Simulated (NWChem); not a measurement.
```csv
,SMILES,formula,geometry optimised at
A,[Ag][Ag],Ag2,PBE0/def2-SVP
B,[Cl][In],"InCl, singlet",PBE0-D3(BJ)/def2-TZVP
C,[F][Ag],AgF,PBE0-D3(BJ)/def2-TZVP
D,[Sr]=[O],SrO,PBE0-D3(BJ)/def2-TZVP
```

**Question.** Rank by lowest singlet excitation energy, lowest first, as NWChem gives it at PBE/def2-SVPD, TDA; def2 core potentials past Kr.

**Answer.** D (1.72 eV), C (2.58 eV), A (3.37 eV), B (4.52 eV)
